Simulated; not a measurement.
Consider the redistribution: `F[SiH2]OP` + `B[SiH](C)C` → `B[SiH2]F` + `C[SiH](C)OP`.

Isolated molecules relaxed with PBE0-D4/def2-TZVP; ΔE leaves out vibrations. CCSD(T)/CBS adds triple-zeta CCSD(T) − MP2 to the extrapolated MP2 energy (def2 sets, frozen cores). Functionals use def2-TZVPP. B3LYP here is the variant with VWN-RPA as its local correlation; programs differ in this. One conformer a species, not always the lowest.

`F[SiH2]OP`:

```xyz
8

F     1.184    0.374    1.894
Si    1.109   -0.419    0.514
O    -0.409   -0.349   -0.076
P    -1.152    0.856   -0.929
H     2.061    0.229   -0.414
H     1.404   -1.837    0.787
H    -1.972    0.029   -1.746
H    -2.226    1.117   -0.031
```

`B[SiH](C)C`:

Z-matrix (Å, degrees):
```
Si
C 1 1.879
C 1 1.879 2 110.5
B 1 2.009 2 113.7 3 129.2
H 1 1.503 2 108.3 3 -118.4
H 2 1.092 1 110.9 3 177.5
H 2 1.093 1 110.9 3 -62.7
H 2 1.093 1 111.1 3 57.1
H 3 1.093 1 110.9 2 62.7
H 3 1.093 1 111.1 2 -57.2
H 3 1.092 1 110.9 2 -177.5
H 4 1.198 1 121.7 2 -156.0
H 4 1.198 1 121.7 2 28.0
```

`B[SiH2]F`:

```xyz
7

B    -0.310   -0.467   -1.066
Si    0.206    0.309    0.704
F     1.384    1.398    0.611
H     0.194   -0.161   -2.104
H    -1.179   -1.289   -1.088
H     0.673   -0.771    1.618
H    -0.970    0.980    1.326
```

`C[SiH](C)OP`:

```xyz
14

C    -1.417    1.418    0.306
Si   -0.495   -0.112   -0.200
C     0.613    0.177   -1.668
O     0.410   -0.563    1.120
P     1.298   -1.933    1.276
H    -2.046    1.223    1.178
H    -2.061    1.766   -0.507
H    -0.724    2.224    0.559
H    -1.449   -1.215   -0.515
H     1.329    0.979   -1.469
H     1.174   -0.727   -1.917
H     0.024    0.457   -2.545
H     2.489   -1.361    1.811
H     0.857   -2.334    2.571
```

```csv
species,B3LYP energy (Eh)
`F[SiH2]OP`,-808.57348
`B[SiH](C)C`,-396.03228
`B[SiH2]F`,-416.69868
`C[SiH](C)OP`,-787.90493
```

Problem. Work out ΔE.

Solution. ΔE = (-416.69868) + (-787.90493) − (-808.57348) − (-396.03228) = 0.00215 Eh = +0.06 eV. CCSD(T)/CBS gives +0.07 eV.

Largest T1 diagnostic among the species: 0.013.

Wall-clock times of runs on species here (7 to 14 atoms): PBE0-D4/def2-TZVPP single point (4 runs), 1.1 to 15 s each on 2 to 4 threads; PBE0-D4/def2-TZVP relaxation (4 runs), 6.5 to 64 s each on 2 to 4 threads; CCSD(T)/def2-TZVPP single point (4 runs), 11 s to 9.3 min each on 2 to 4 threads; PBE0-D4/def2-TZVP vibrational analysis (2 runs), 31 s to 1.8 min each on 2 threads. They ran on various AMD EPYC, Arm Neoverse and Intel Xeon processors. The hosts were shared with other jobs. The program was a development build.
